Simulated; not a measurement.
Ionisation ladder of europium, from Eu44+ to Eu62+. Each ion is in the ground configuration listed by NIST, and IE = E(next ion) - E(this ion), with E = 0 for the bare nucleus. All-electron calculation, scalar-relativistic Kohn-Sham, PBE, spin-unpolarised, spherical densities, point nucleus. Program: a radial shooting solver on a logarithmic mesh with Libxc functionals.

| species | configuration | IE, Delta-SCF (eV) | -e(HOMO) (eV) | HOMO | <r> HOMO (bohr) | IE, NIST (eV) | kind | error (eV) |
|---|---|---|---|---|---|---|---|---|
| Eu44+ | [Ar] 3d1 | 3489.7 | 3433.3 | 3d | 0.201 | 3510 | theory | -20.3 |
| Eu45+ | [Ar] | 3878.7 | 3829.2 | 3p | 0.226 | 3823 | theory | +55.7 |
| Eu46+ | [Ne] 3s2 3p5 | 3981.6 | 3931.8 | 3p | 0.224 | 3921 | theory | +60.6 |
| Eu47+ | [Ne] 3s2 3p4 | 4085.0 | 4034.8 | 3p | 0.223 | 4031 | theory | +54.0 |
| Eu48+ | [Ne] 3s2 3p3 | 4188.7 | 4138.4 | 3p | 0.222 | 4131 | theory | +57.7 |
| Eu49+ | [Ne] 3s2 3p2 | 4292.8 | 4242.2 | 3p | 0.220 | 4400 | theory | -107.2 |
| Eu50+ | [Ne] 3s2 3p1 | 4396.8 | 4346.2 | 3p | 0.219 | 4513 | theory | -116.2 |
| Eu51+ | [Ne] 3s2 | 4748.7 | 4700.0 | 3s | 0.224 | 4729 | theory | +19.7 |
| Eu52+ | [Ne] 3s1 | 4848.6 | 4799.5 | 3s | 0.223 | 4838 | theory | +10.6 |
| Eu53+ | [Ne] | 11100.5 | 10962.4 | 2p | 0.0821 | 10880 | theory | +220.5 |
| Eu54+ | [He] 2s2 2p5 | 11386.6 | 11247.2 | 2p | 0.0815 | 11153 | theory | +233.6 |
| Eu55+ | [He] 2s2 2p4 | 11674.6 | 11534.1 | 2p | 0.0809 | 11457 | theory | +217.6 |
| Eu56+ | [He] 2s2 2p3 | 11964.1 | 11822.7 | 2p | 0.0804 | 11739 | theory | +225.1 |
| Eu57+ | [He] 2s2 2p2 | 12254.6 | 12112.5 | 2p | 0.0798 | 12718 | theory | -463.4 |
| Eu58+ | [He] 2s2 2p1 | 12545.3 | 12403.0 | 2p | 0.0793 | 13050 | theory | -504.7 |
| Eu59+ | [He] 2s2 | 13510.4 | 13389.4 | 2s | 0.0905 | 13462 | theory | +48.4 |
| Eu60+ | [He] 2s1 | 13750.7 | 13633.7 | 2s | 0.0901 | 13738.6 | theory | +12.1 |
| Eu61+ | [He] | 56129 | 55610 | 1s | 0.0222 | 55865.9 | theory | +263.4 |
| Eu62+ | 1s1 | 57099 | 56641 | 1s | 0.0221 | 57120.6 | theory | -21.4 |

Reference values: NIST Atomic Spectra Database (exp. = measured, semi-emp. = semi-empirical, theory = theoretical value adopted there). The ionisation energy per charge of the ion left behind rises most, in proportion, at Eu61+ ([He]), from 225.42 to 905.31 eV. Spin polarisation and multiplet splitting are left out, so open shells lie too high by an amount that depends on their filling. Spin-orbit splitting is averaged out at the scalar-relativistic level. Nuclear size, the Breit interaction and QED, all absent here, shift the 1s and 2s values of heavy ions.

Beside tabulated values, note that spin-unpolarised runs miss the spin-polarisation part of the exchange energy of open shells.

Cost: 19 timed runs behind this took 0.02 to 0.08 s of wall time each (median 0.05 s), on one thread (processor not recorded).
